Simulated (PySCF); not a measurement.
Match the calculated data to a structure.

All candidates are C6H8O.

| technique | computed result |
| --- | --- |
| Polarisability | 86.5 au [CAM-B3LYP/def2-SVPD] |
| NMR, other nuclei | isotropic shieldings of nuclei other than C and H, by class: -305 (1 O) ppm [GIAO PBE0/pcSseg-1] |
| UV, strongest line | among the 10 lowest singlet transitions: S2 at 4.96 eV (250 nm, f = 0.696) [TDDFT CAM-B3LYP/def2-SVPD] |
| 1H NMR | chemical shifts (computed TMS as zero) by class: 7.48 (1 H), 6.60 (1 H), 6.03 (1 H), 6.02 (1 H), 5.92 (1 H), 2.15 (3 H) ppm [GIAO PBE0/pcSseg-1] |
| Valence photoelectron | vertical ionisation energy: 9.10 eV [ΔSCF CAM-B3LYP/def2-SVPD] |
| 13C NMR | chemical shifts (computed TMS as zero) by class: 196.9 (1 C), 150.3 (1 C), 143.8 (1 C), 137.4 (1 C), 132.5 (1 C), 32.5 (1 C) ppm [GIAO PBE0/pcSseg-1] |
| Rotational structure | rotational constants A, B, C: 8.820, 1.156, 1.028 GHz [PBE0-D3(BJ)/def2-SVP] |

Electronic properties: PySCF, gas phase, density fitting. Levels stand in brackets. Geometry: PBE0-D3(BJ)/def2-SVP, one conformer, isolated molecule. NMR values are class means; diastereotopic atoms form classes of their own.

Question: Which candidate is it?
A. `O=C1C=CCCC1`
B. `C#CC(=C)OCC`
C. `C=COC(=C)C=C`
D. `C=C/C=C/C(C)=O`
E. `O=CC1=CCCC1`

Answer: D. It is `C=C/C=C/C(C)=O`. Numbering: `[CH2:1]=[CH:2]/[CH:3]=[CH:4]/[C:5]([CH3:6])=[O:7]`. Its formula, C6H8O, gives 3 degrees of unsaturation: 0 rings and 3 π bonds in the structure found. 6 carbons fall into 6 classes; from least to most shielded: ketone carbonyl carbon [C5] (196.9 ppm), alkene CH carbon [C3] (150.3 ppm), alkene CH carbon [C2] (143.8 ppm), terminal =CH2 carbon [C1] (137.4 ppm), alkene CH carbon [C4] (132.5 ppm), methyl carbon next to a carbonyl [C6] (32.5 ppm). Hydrogen classes from least to most shielded: 1 H on an alkene CH carbon, C3 (7.48 ppm), 1 H on an alkene CH carbon, C2 (6.60 ppm), 1 H on a terminal =CH2 carbon, C1 (6.03 ppm), 1 H on an alkene CH carbon, C4 (6.02 ppm), 1 H on a terminal =CH2 carbon, C1 (5.92 ppm), 3 H on a methyl carbon next to a carbonyl, C6 (2.15 ppm). The other shieldings belong to: -305 ppm, ketone oxygen [O7]. The first electron is taken from the HOMO, whose largest Löwdin shares are 0.24 on an alkene CH carbon, 0.23 on the terminal =CH2 carbon, 0.17 on an alkene CH carbon and 0.16 on an alkene CH carbon. The optimised geometry has point group Cs and is an asymmetric top.

The others, at the same levels:
- `O=CC1=CCCC1` fails: its computed static isotropic polarisability is 73.7 au (against 86.5 au), rotational constant A is 6.576 GHz (against 8.820 GHz) and smallest rotational constant is 1.502 GHz (against 1.028 GHz).
- `O=C1C=CCCC1` fails: its computed vertical ionisation energy is 9.28 eV (against 9.10 eV), strongest line among the 10 lowest singlet transitions is S2 at 6.00 eV (207 nm, f = 0.319) (against S2 at 4.96 eV) and static isotropic polarisability is 71.9 au (against 86.5 au).
- `C=COC(=C)C=C` fails: its computed static isotropic polarisability is 83.8 au (against 86.5 au), rotational constant A is 4.999 GHz (against 8.820 GHz) and smallest rotational constant is 1.348 GHz (against 1.028 GHz).
- `C#CC(=C)OCC` fails: its computed 13C shifts are 151.2 (1 C), 97.7 (1 C), 83.0 (1 C), 82.6 (1 C), 63.5 (1 C), 16.2 (1 C) ppm, 1H shifts are 4.74 (1 H), 4.41 (1 H), 3.35 (2 H), 2.77 (1 H), 1.36 (3 H) ppm and rotational constant A is 5.875 GHz (against 8.820 GHz).

Each candidate is one conformer, not necessarily the lowest. The conformers computed, where there is a choice (atom-mapped SMILES and torsion angles):
- `[CH2:1]=[CH:2]/[CH:3]=[CH:4]/[C:5]([CH3:6])=[O:7]`: C1–C2–C3–C4 180°, C3–C4–C5–C6 180°
- `[CH2:1]=[CH:2][O:3][C:4](=[CH2:5])[CH:6]=[CH2:7]`: C1–C2–O3–C4 -149°, C2–O3–C4–C5 21°, O3–C4–C6–C7 2°
- `[CH:1]#[C:2][C:3](=[CH2:4])[O:5][CH2:6][CH3:7]`: C2–C3–O5–C6 180°, C3–O5–C6–C7 180°

The conformers of `O=CC1=CCCC1` and `O=C1C=CCCC1` aren't listed.

Wall time of the runs with 15 atoms in the input: PBE0/pcSseg-1 NMR shielding (2 runs), 15 to 20 s each; PBE0-D3(BJ)/def2-SVP geometry optimisation (4 runs), 34 to 72 s each; TDDFT CAM-B3LYP/def2-SVPD (4 runs), 32 s to 2.2 min each. They ran on one thread of AMD EPYC 9R14 or Intel Xeon Platinum 8488C (where recorded). This isn't a like-for-like benchmark. Some hosts were shared, so the times are rough.
